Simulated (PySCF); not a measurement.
**Dipole response of Rn (radon, neutral)**

[Rn], closed-shell 1S. Calculation: PySCF 2.14, in aug-cc-pV5Z-PP with ECP60MDF (8s8p6d4f3g2h, 139 functions); scalar relativity through the core potential. Coupled (time-dependent) response in atomic units; α is the mean over directions.

| method | mean α (bohr³) | C₆ (like pair) | S(−4) |
| --- | --- | --- | --- |
| M06 | 37.43 | 460.9 | 264.9 |

S(−4) is the Cauchy moment in α(ω) = α(0) + S(−4) ω² + …

Reference α: 35 ± 2 bohr³ (recommended; Schwerdtfeger and Nagle, table of static dipole polarizabilities (2023 update)). Published C₆: 408.0 (Gould and Bucko (2016)).

α(iu) at M06:

```tsv
u (hartree)	α(iu) (bohr³)
0	37.43
0.0500	36.79
0.100	35.02
0.200	29.75
0.300	24.28
0.500	16.08
0.750	10.30
1.00	7.178
1.50	4.170
2.00	2.808
3.00	1.585
5.00	0.7287
```

Energies and moments cover only the electrons outside the core potential. Spin-orbit coupling, which splits the p, d and f shells strongly at this Z, is absent.
